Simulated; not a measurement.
Reactions of CH7ClO2Si2 (`CO[SiH](Cl)O[SiH3]`).

Gas-phase electronic energies from the program, PBE0-D4/def2-TZVP geometries. CCSD(T)/CBS is the MP2 limit (def2-TZVPP, def2-QZVPP) plus CCSD(T) − MP2 in def2-TZVPP, frozen cores. This one scheme is used for every species. def2 core potentials past Kr. For Br, I, Sn outer-core shells are correlated without core-valence functions, which leaves a few kJ/mol of doubt a bond. Scalar relativity is left out up to krypton. Each species was taken in one conformer, which may not be the lowest.

Order these by ΔE at CCSD(T)/CBS, lowest first. (An estimate is asked.)
A. `CO[SiH](Cl)O[SiH3]` + `C[CH2][SnH3]` → `CC[SiH](Cl)O[SiH3]` + `C[O][SnH3]`
B. `CO[SiH](Cl)O[SiH3]` + HBr → `CO[SiH](Br)O[SiH3]` + HCl
C. `CO[SiH](Cl)O[SiH3]` + `C[S][Sn][OH]` → `C[S][Sn][O][SiH3]` + `CO[SiH](O)Cl`
D. `CO[SiH](Cl)O[SiH3]` + `CC[SiH2]I` → `CO[SiH](Cl)I` + `CC[SiH2]O[SiH3]`
E. `CO[SiH](Cl)O[SiH3]` + silanol → `[SiH3]O[SiH](Cl)O[SiH3]` + CH₃OH
F. `CO[SiH](Cl)O[SiH3]` + H₂ → SiH₄ + `CO[SiH](O)Cl`
G. `CO[SiH](Cl)O[SiH3]` + NH₃ → `CO[SiH](N)O[SiH3]` + HCl
H. `CO[SiH](Cl)O[SiH3]` → `CO[SiH](O)Cl` + `[SiH2]`

E (-0.19 eV), C (-0.05 eV), B (+0.04 eV), D (+0.34 eV), G (+0.45 eV), A (+0.77 eV), F (+0.87 eV), H (+3.52 eV).

Largest T1 diagnostic: 0.016, for `C[S][Sn][OH]`.

Wall times of runs on species here: PBE0-D4/def2-TZVP relaxation (21 runs), 0.15 s to 3 min each. They ran on 2 to 4 threads of various AMD EPYC, Arm Neoverse and Intel Xeon processors (where recorded), plus one NVIDIA H100 GPU for 8 of the runs. Some shared hosts and GPUs; development build.
